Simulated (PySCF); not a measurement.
From one molecule to another.

First species: C₆H₈N₂Si.
InChI=1S/C6H8N2Si/c7-5-9-6-1-3-8-4-2-6/h1-5,7H,9H2/b7-5-

Second species: C₄H₉FSi.
Atom-mapped SMILES: `[CH3:1]/[CH:2]=[C:3](/[SiH3:4])[CH2:5][F:6]` (hydrogens: H7, H8, H9 on C1; H10 on C2; H11, H12, H13 on Si4; H14, H15 on C5)

Levels: CAM-B3LYP/def2-SVPD for dipole moment, HOMO energy, LUMO energy, HOMO–LUMO gap, static isotropic polarisability and electronic spatial extent ⟨r²⟩ about the centre of nuclear charge; TDDFT CAM-B3LYP/def2-SVPD for lowest singlet excitation; TDA CAM-B3LYP/def2-SVPD for lowest triplet excitation (Tamm–Dancoff); GFN2-xTB for rotational constant A and rotational constant C. Geometries: GFN2-xTB. Each structure is a single optimised conformer of the isolated species, non-relativistic unless stated; the electronic structure was computed with PySCF and density fitting.

The conformers computed, where there is a choice (atom-mapped SMILES and torsion angles):
- `[H]/[N:1]=[CH:2]\[SiH2:3][c:4]1[cH:5][cH:6][n:7][cH:8][cH:9]1`: N1–C2–Si3–C4 112°, C2–Si3–C4–C5 -7°
- `[CH3:1]/[CH:2]=[C:3](/[SiH3:4])[CH2:5][F:6]`: C2–C3–C5–F6 179°

| property | column X | column Y |
| --- | --- | --- |
| dipole moment | 2.49 D | 2.07 D |
| HOMO energy | -8.67 eV | -8.68 eV |
| LUMO energy | 0.96 eV | -0.27 eV |
| HOMO–LUMO gap | 9.63 eV | 8.41 eV |
| lowest singlet excitation | 6.84 eV | 4.26 eV |
| lowest triplet excitation (Tamm–Dancoff) | 4.17 eV | 3.42 eV |
| static isotropic polarisability | 77.6 au | 106.3 au |
| electronic spatial extent ⟨r²⟩ about the centre of nuclear charge | 903 bohr² | 1673 bohr² |
| rotational constant A | 3.538 GHz | 3.440 GHz |
| rotational constant C | 1.330 GHz | 0.656 GHz |

(1) Which column belongs to which species?

(2) How does each property change from the first species to the second?

Answers

(1) Column X is the second species and column Y the first. The first has 17 atoms and 72 electrons, the second 15 and 56.

(2) dipole moment +0.42 D; HOMO energy +0.01 eV; LUMO energy +1.23 eV; HOMO–LUMO gap +1.22 eV; lowest singlet excitation +2.58 eV; lowest triplet excitation (Tamm–Dancoff) +0.75 eV; static isotropic polarisability -28.7 au; electronic spatial extent ⟨r²⟩ about the centre of nuclear charge -770 bohr²; rotational constant A +0.098 GHz; rotational constant C +0.674 GHz.

On the first: No computed singlet falls in the visible range (750 to 380 nm, 1.65 to 3.26 eV); S1 lies 1.00 eV above its blue end. The 8 singlets span 4.26 to 6.93 eV, and their oscillator strengths add up to 0.07.

On the second: The 8 singlets span 6.84 to 8.32 eV, and their oscillator strengths add up to 0.48. The principal polarisabilities are 61.0, 75.0 and 96.8 au; their mean is the isotropic value.

Time and hardware: of two timed runs behind this (TDDFT CAM-B3LYP/def2-SVPD; inputs of 15 to 17 atoms), the shorter took 72 s of wall time and the longer 75 s, on one thread of Arm Neoverse N1 or Arm Neoverse V1. The hosts were shared with other jobs.
